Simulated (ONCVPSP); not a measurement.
What the settings do to the ONCV potential of Ac (Z = 89)

Base potential:

```
Element                 : actinium
Generator               : ONCVPSP 4.0.1
Type                    : optimised norm-conserving Vanderbilt (ONCV)
Functional              : BLYP
Relativity              : scalar-relativistic
Frozen core             : [Xe] 4f14 5d10
Valence charge          : 11
Reference configuration : 6s2 6p6 6d1 7s1 7p1
Partial waves           : 6s+7s: rc 2.60 bohr, ncon 4, nbas 8, qcut 3.9 1/bohr, 2 projectors; 6p+7p: rc 2.95 bohr, ncon 4, nbas 8, qcut 3.8 1/bohr, 2 projectors; 6d: rc 4.00 bohr, ncon 4, nbas 8, qcut 3.4 1/bohr, 2 projectors, debl 1.9 Ha; f scattering state at 0.02 Ha: rc 3.70 bohr, ncon 4, nbas 7, qcut 3.4 1/bohr, 3 projectors, debl 3.7 Ha
Local potential         : polynomial inside 2.10 bohr (lpopt 5, dvloc0 4 Ha)
Core correction         : Teter function, fcfact 3.75, rcfact 1.55
```

In the f channel the program set the typed energies aside and used -0.035, 3.665, 7.365 Ha.

Cutoffs, loose and tight: the cutoffs (Ha) at which the residual kinetic energy of the hardest occupied pseudo-wave falls to 1 and 0.1 mHa per electron. They do not see the model core or the augmentation charge, which bear on the density cutoff. Test errors are all-electron minus pseudo excitation energies from the reference, over the configurations 6s2 6p6 6d1 7s2 7p0; 6s2 6p6 6d1 7s1 7p0; 6s2 6p6 6d1 7s0 7p0; 6s2 6p6 6d1 7s0 7p2. A dash means not determined; rows that change the core or the reference have their own tests.

For the base: The cutoffs count occupied waves only; projector 2 of the f channel, the hardest unoccupied one, needs 15 Ha at the loose tolerance.

```csv
change,outcome,"cutoff, loose","cutoff, tight",bound ghosts,GHOST(+) flags above zero,largest test error (meV)
base,"generated, projector energies reset by the program",6.0 Ha,7.9 Ha,none,none,-11
"local potential polynomial inside 2.10 bohr (lpopt 5, dvloc0 -2.5 Ha)","generated, projector energies reset by the program",6.0 Ha,7.9 Ha,none,"s, p, d, f",-11
"local potential polynomial inside 2.10 bohr (lpopt 5, dvloc0 0.5 Ha)","generated, projector energies reset by the program",6.0 Ha,7.9 Ha,none,s,-11
"local potential polynomial inside 2.10 bohr (lpopt 5, dvloc0 3 Ha)","generated, projector energies reset by the program",6.0 Ha,7.9 Ha,none,none,-11
"local potential polynomial inside 2.10 bohr (lpopt 5, dvloc0 6.5 Ha)","generated, projector energies reset by the program",6.0 Ha,7.9 Ha,none,f,-11
"local potential polynomial inside 2.10 bohr (lpopt 5, dvloc0 9 Ha)","generated, projector energies reset by the program",6.0 Ha,7.9 Ha,none,none,-12
```

Reading the sweep of the dvloc0 (base included, trends over the rows without a ghost): The loose cutoff stays near 6.0 Ha. The median size of the test errors (rows with all tests solved) stays near 2.3 meV.

Timing: 6 timed runs behind this needed 9 to 9.7 s of wall time each (median 9.1 s), on one thread (processor not recorded).
